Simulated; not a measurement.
`NC#CC[SiH3]` at its PBE0-D4/def2-TZVP geometry, where that method's forces vanish. Charge 0, multiplicity 1.

```xyz
12

N     1.8979   -2.2515    0.2862
C     0.8263   -1.4455    0.1592
C    -0.1352   -0.7408   -0.0160
C    -1.2442    0.1637   -0.2259
Si   -0.6213    1.9463   -0.2411
H     2.7018   -1.8274    0.7242
H     1.7017   -3.1663    0.6642
H    -1.9993    0.0740    0.5633
H    -1.7494   -0.0279   -1.1795
H     0.3611    2.1326   -1.3390
H    -1.7656    2.8755   -0.4521
H     0.0262    2.2673    1.0566
```

(1) What forces (eV/Å) does r2SCAN-D4/def2-TZVPP give on these atoms in the Gaussian-basis code of the program? (Estimate.)

Answers

(1) The calculation gave: 
```
N1   0.020 -0.017 -0.070
C2   0.287 -0.190  0.090
C3  -0.320  0.226 -0.071
C4   0.020 -0.022  0.001
Si5  0.012  0.055  0.000
H6   0.020 -0.005  0.028
H7   0.010 -0.020  0.028
H8  -0.021  0.002 -0.003
H9  -0.022  0.002 -0.003
H10 -0.018 -0.007  0.027
H11  0.024 -0.015  0.004
H12 -0.010 -0.009 -0.030
```

Wall times of runs on this molecule (12 atoms): PBE0-D4/def2-TZVPP single point, 2.5 s; r2SCAN-D4/def2-TZVPP single point, 3.6 s; PBE0-D4/def2-TZVP relaxation, 25 s; PBE0-D4/def2-TZVP vibrational analysis, 2.2 min. They ran on 4 threads of AMD EPYC 7B13. The hosts were shared with other jobs. The program was a development build.
